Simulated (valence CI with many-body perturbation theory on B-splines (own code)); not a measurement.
**Ts52+ in brief**

Computed by configuration interaction combined with many-body perturbation theory (CI+MBPT): five valence electrons over a frozen Dirac-Fock core [Kr] 4d10 4f14, radial functions for each j: 9 s, 9 p, 8 d, 6 f, 3 g, 1 h, with the one-electron correlation potential Σ1 (screened to all orders), the two-electron term Σ2, the three-electron term Σ3, Breit, model QED; selected single and double excitations, second order for the rest (own B-spline code, finite nucleus).

The last digits are not significant, and no measured levels were compared; by estimate large intervals hold to a few tenths of a per cent, small ones and those within an open d or f shell to about a per cent. The list stops below the first excitations out of the core. The start configuration was taken from a lighter ion of the sequence.

Levels are named by their leading jj configuration (3d3/2^4 stands for four electrons in 3d with j = 3/2), which in mixed levels can hold well under half, so a name can repeat and another be missing.

Rates and lifetimes use the calculated energies. Strong lines usually hold to 10 to 20 %, long lifetimes can be off by a factor of two.

Problem. What is the ground level?

Solution. (5s^2 5p1/2^2 5p3/2) J=3/2, composition 49 % 5s²5p³ ²P° + 28 % 5s²5p³ ²D° + 23 % 5s²5p³ ⁴S°, g = 1.335.

Problem. Where does the other parity begin?

Solution. At (5s^2 5p1/2^2 5d3/2) J=3/2, 186.88 eV.

Problem. How well does LS coupling describe the low levels?

Solution. Among the lowest 6 levels the leading LS term, summed over configurations, holds 64 % on average. For single configurations the figures are 64 % in LS and 100 % in jj coupling. Terms mix most in the J = 5/2 level at 251.88 eV, where the leading one holds 36 %.

Problem. What is the ionisation energy?

Solution. 2349.2 eV.

Problem. Among levels below 414.26 eV, which E1 lines absorb most strongly from the ground level?

Solution. to (5s^2 5p1/2^2 5d5/2) J=5/2 at 4.922 nm, f = 0.613; to (5s^2 5p1/2^2 5d3/2) J=3/2 at 6.635 nm, f = 0.0471.

Timing: the calculation behind this took 1.8 min on one thread of Arm Neoverse V1. The host was shared, so the time is rough.
